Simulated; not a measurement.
A set of 12 reactions (group exchange), with CCSD(T)/CBS values in kJ/mol:

```csv
reaction,ΔE
`Cl[SiH]1CS1` + SiH₄ → `[SiH3][SiH]1CS1` + HCl,88.0
`C[Si](F)(F)[GeH3]` + `N=CF` → `N=[C](F)[GeH3]` + `C[SiH](F)F`,22.6
`[OH][Ge]([OH])([Cl])[Cl]` + CH₄ → `[CH3][Ge]([OH])([OH])[Cl]` + HCl,62.7
`C[Si](F)(S)Cl` + `C=CC(C)(F)S` → `C=C[Si](C)(F)Cl` + `CC(F)(S)S`,91.2
`OC[BH][AlH2]` + `CCC` → `CCC[BH][AlH2]` + CH₃OH,0.4
`[OH][GeH]([SiH3])[SH]` + `CF` → `[OH][GeH]([SH])[CH2]F` + SiH₄,41.9
`B[SiH](N)P` + `N[SiH](F)CF` → `B[C@@H](F)[Si@@H](N)F` + `N[SiH2]P`,-29.5
`C[SiH](C)C#N` + `COC(C)=O` → `COC(=O)CC#N` + `C[SiH2]C`,83.1
`CC(O)(F)[SiH2]F` + `CC=S` → `F[SiH2]C=S` + `CC(C)(O)F`,-30.0
`C=CN[SiH2][AlH2]` + `O[SiH2]O` → `C=C[SiH](O)O` + `N[SiH2][AlH2]`,7.2
`C[Si](F)(F)[GeH3]` + `C=CCCO` → `C[Si](F)(F)CO` + `C=C[CH2][GeH3]`,-1.7
`[NH2][Al]1[CH2][O]1` + `BN` → `N[BH][Al]1[CH2][O]1` + NH₃,95.0
```

Isolated molecules relaxed with PBE0-D4/def2-TZVP; ΔE leaves out vibrations. CCSD(T)/CBS is the MP2 limit (def2-TZVPP, def2-QZVPP) plus CCSD(T) − MP2 in def2-TZVPP, frozen cores. This one scheme is used for every species. DFT in def2-TZVPP. B3LYP here is the variant with VWN-RPA as its local correlation; programs differ in this. For Ge outer-core shells are correlated without core-valence functions, which leaves a few kJ/mol of doubt a bond. Scalar relativity is left out up to krypton. One conformer a species, not always the lowest.

**Question.** Give the mean, mean absolute and largest difference (level minus CCSD(T)/CBS, kJ/mol) for: PBE-D4, B3LYP-D4, ωB97X-V, ωB97M-V, B2PLYP, B3LYP, HF/def2-TZVPP, MP2/def2-TZVPP, SCS-MP2/def2-TZVPP, CCSD/def2-TZVPP, CCSD(T)/def2-TZVPP, MP2/def2-QZVPP, SCS-MP2/def2-QZVPP, CCSD/CBS(def2). (Estimate.)

**Answer.** The calculation gave: 
```tsv
level	mean	mean absolute	largest
PBE-D4	3.9	11.2	26.4
B3LYP-D4	1.8	3.8	10.9
ωB97X-V	1.2	4.0	9.8
ωB97M-V	1.7	3.9	10.6
B2PLYP	1.4	3.8	7.6
B3LYP	1.5	3.9	9.7
HF/def2-TZVPP	-1.7	12.5	-47.9
MP2/def2-TZVPP	1.0	4.4	8.5
SCS-MP2/def2-TZVPP	-0.7	4.6	-9.2
CCSD/def2-TZVPP	-1.3	2.5	-8.6
CCSD(T)/def2-TZVPP	-0.6	1.7	-4.4
MP2/def2-QZVPP	1.4	3.7	8.8
SCS-MP2/def2-QZVPP	-0.4	4.4	9.5
CCSD/CBS(def2)	-0.7	2.1	-8.3
```

The largest T1 diagnostic in the set is 0.017, for `N[BH][Al]1[CH2][O]1` (customary mark 0.02).

CCSD(T)/CBS is a level of theory with its own doubt, and the functionals carry their triple-zeta basis error, so these figures describe this set and don't rank the functionals.

Wall-clock times of runs on species here (2 to 15 atoms): PBE-D4/def2-TZVPP single point (45 runs), 0.25 to 11 s each on 2 to 4 threads, plus one NVIDIA H100 GPU for 3 of the runs; B97M-V/def2-TZVPP single point (36 runs), 0.7 to 17 s each on 2 to 4 threads, plus one NVIDIA H100 GPU for one of the runs; MP2/def2-QZVPP single point (37 runs), 3.1 to 52 s each on 2 to 4 threads, plus one NVIDIA H100 GPU for 4 of the runs; PBE0-D4/def2-TZVP vibrational analysis (36 runs), 1.5 s to 3.8 min each on 2 to 4 threads, plus one NVIDIA H100 GPU for one of the runs. They ran on various AMD EPYC, Arm Neoverse and Intel Xeon processors (where recorded). Some hosts and some GPUs were shared, and the program was a development build.
